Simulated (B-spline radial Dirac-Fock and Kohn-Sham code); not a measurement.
X-ray lines that fill the L3 vacancy in Sg⁶⁺

System: the Sg⁶⁺ ion in the configuration [Rn] 5f14 (predicted ground configuration).

Input file task.json (cfg lists n, l and occupation; rrms is the nuclear radius in fm):

```json
{"items": [{
  "Z": 106,
  "q": 6,
  "cfg": [[1, 0, 2], [2, 0, 2], [2, 1, 6], [3, 0, 2], [3, 1, 6], [3, 2, 10], [4, 0, 2], [4, 1, 6], [4, 2, 10], [4, 3, 14], [5, 0, 2], [5, 1, 6], [5, 2, 10], [5, 3, 14], [6, 0, 2], [6, 1, 6]],
  "A": 269,
  "rrms": 5.9666,
  "do": ["binding", "quiet", "decay"],
  "holes": ["K", "L1", "L2", "L3", "M1", "M2", "M3", "M4", "M5", "N1", "N2", "N3", "N4", "N5", "N6", "N7"]
}]}
```

Run with: `python xray_run.py task.json out`

Method: a relativistic independent-particle model: LDA orbitals of the hole state, radiative multipoles to third order, Auger rates from the Coulomb interaction with a continuum orbital, Dirac-Fock energies. Computed with a radial B-spline solver.

```tsv
line	multipole	energy (eV)	rate (s⁻¹)	share (%)
Lℓ	E1	15189.4	5.82e+14	5.54
L3-M2	E2	15665.8	7.85e+12	0.0748
L3-M3	E2	17557.8	7.44e+12	0.0709
Lα2	E1	18282.0	7.76e+14	7.39
Lα1	E1	18623.6	6.80e+15	64.8
Lβ6	E1	21472.7	1.51e+14	1.44
L3-N3	E2	22229.1	2.14e+12	0.0204
Lβ15	E1	22578.7	1.64e+14	1.56
Lβ2	E1	22669.2	1.54e+15	14.7
L3-N6	E2	23130.2	3.52e+12	0.0336
L3-N7	E2	23155.5	1.90e+13	0.181
Lβ7	E1	23316.2	4.31e+13	0.411
L3-O4	E1	23700.3	3.74e+13	0.356
Lβ5	E1	23721.4	3.51e+14	3.34
L3-P1	E1	23825.4	9.65e+12	0.0919
L3-O7	E2	23891.9	3.49e+12	0.0333
```

The listed lines hold 100.0 % of the radiative rate. The radiative width is 6.91 eV in the length form and 7.02 eV in the velocity form; the two differ because the transition energies are not eigenvalue differences of the potential that gave the orbitals.
